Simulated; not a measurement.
Basis-set extrapolation for `[SiH3][NH][Al]1[O][CH]1Cl` (PBE0-D4/def2-TZVP geometry, frozen core, the Gaussian-basis code of the program). Multiplicity 1, RHF reference.

```
                       def2-TZVPP    def2-QZVPP
                 HF  -1160.577376  -1160.615042
    MP2 correlation     -0.994336     -1.073467
CCSD(T) correlation     -1.084435       not run
```

Energies in hartree. Use E(X) = E(∞) + A·exp(−7.88·√X) for Hartree–Fock and E(X) = E(∞) + B·X^(−2.97) for correlation, with X = 3 and 4, and add CCSD(T) minus MP2 of the smaller set to the MP2 limit.

What is the CCSD(T) energy at the basis-set limit?

HF limit: -1160.615042 + (-0.037666) × 0.13774 = -1160.62023. MP2 limit: -1.073467 + (-0.079131) × 0.74074 = -1.13208. Higher-order term: -1.084435 − (-0.994336) = -0.09010. Total: -1161.84241 hartree, 4.91 eV below CCSD(T)/def2-TZVPP.

Wall-clock times of runs on this molecule (11 atoms): PBE0-D4/def2-TZVPP single point, 2.5 s; PBE0-D4/def2-TZVP vibrational analysis, 2.1 min. They ran on 4 threads of Intel Xeon 6975P-C. The hosts were shared, so the times are rough. The program was a development build.
